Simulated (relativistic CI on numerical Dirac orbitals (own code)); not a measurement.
# Inner-shell lines of Sg100+

Calculated at this level of theory: Dirac-Coulomb-Breit CI, separate exchange-only KLI orbitals for each configuration, a model potential for QED, unscaled Slater integrals (own radial code, finite nucleus).

CI space: 1s2.2s2.2p2, 1s.2s2.2p3, 1s.2s2.2p2.3p, 1s.2s.2p3.3p, 1s2.2s.2p3, 1s.2s.2p4. Levels of other configurations are missing.

The table holds the strongest lines. The upper levels have an inner-shell vacancy. Auger decay, open to those above the ionisation limit, is not computed, and radiative decays to configurations outside the model are missing too. Absolute energies can be off by a few tenths of a per cent, so close lines can change order. LS names give the leading component, which can be well under half, for lower levels too. Brackets number the levels in order of energy.

| E (eV) | Upper | Lower | A (s⁻¹) | gA (s⁻¹) |
| --- | --- | --- | --- | --- |
| 133934.6 | 1s.2s2.2p3 3P°_2 [16] | 1s2.2s2.2p2 1D_2 [3] | 4.02e+16 | 2.01e+17 |
| 133940.6 | 1s.2s.2p4 5P_3 [23] | 1s2.2s.2p3 5S°_2 [8] | 4.37e+16 | 3.06e+17 |
| 133946.4 | 1s.2s2.2p3 3P°_2 [16] | 1s2.2s2.2p2 3P_1 [2] | 4.01e+16 | 2.00e+17 |
| 134006.0 | 1s.2s2.2p3 1P°_1 [17] | 1s2.2s2.2p2 1D_2 [3] | 6.79e+16 | 2.04e+17 |
| 134048.4 | 1s.2s2.2p3 3D°_3 [18] | 1s2.2s2.2p2 3P_2 [6] | 5.35e+16 | 3.74e+17 |
| 134053.6 | 1s.2s.2p4 3D_3 [32] | 1s2.2s.2p3 3P°_2 [14] | 5.30e+16 | 3.71e+17 |
| 134080.8 | 1s.2s2.2p3 1D°_2 [19] | 1s2.2s2.2p2 3P_2 [6] | 5.09e+16 | 2.55e+17 |
| 134123.1 | 1s.2s2.2p3 3S°_1 [20] | 1s2.2s2.2p2 3P_2 [6] | 5.45e+16 | 1.64e+17 |
| 142290.3 | 1s.2s2.2p3 1P°_1 [17] | 1s2.2s2.2p2 3P_0 [1] | 8.09e+16 | 2.43e+17 |
| 142317.5 | 1s.2s.2p4 1P_1 [27] | 1s2.2s.2p3 1P°_1 [5] | 1.02e+17 | 3.05e+17 |
| 142350.6 | 1s.2s.2p4 3P_2 [25] | 1s2.2s.2p3 3P°_2 [4] | 9.35e+16 | 4.67e+17 |
| 142413.6 | 1s.2s.2p4 3S_1 [26] | 1s2.2s.2p3 3P°_2 [4] | 5.05e+16 | 1.51e+17 |
| 142462.4 | 1s.2s2.2p3 1D°_2 [19] | 1s2.2s2.2p2 1D_2 [3] | 5.53e+16 | 2.77e+17 |
| 142511.2 | 1s.2s.2p4 3D_3 [32] | 1s2.2s.2p3 3D°_3 [9] | 5.48e+16 | 3.83e+17 |
| 142516.6 | 1s.2s2.2p3 3S°_1 [20] | 1s2.2s2.2p2 3P_1 [2] | 1.01e+17 | 3.03e+17 |
| 142572.0 | 1s.2s2.2p3 3P°_1 [21] | 1s2.2s2.2p2 1D_2 [3] | 5.08e+16 | 1.53e+17 |
| 142683.4 | 1s.2s2.2p3 3D°_2 [22] | 1s2.2s2.2p2 1D_2 [3] | 5.59e+16 | 2.80e+17 |
| 142819.2 | 1s.2s2.2p3 3P°_2 [30] | 1s2.2s2.2p2 3P_2 [6] | 6.13e+16 | 3.07e+17 |
| 142890.8 | 1s.2s2.2p3 1P°_1 [31] | 1s2.2s2.2p2 3P_2 [6] | 1.01e+17 | 3.04e+17 |
| 142903.6 | 1s.2s.2p4 5P_1 [44] | 1s2.2s.2p3 3P°_2 [14] | 1.01e+17 | 3.04e+17 |

The calculation behind this took 0.48 s of wall time on one thread (processor not recorded).
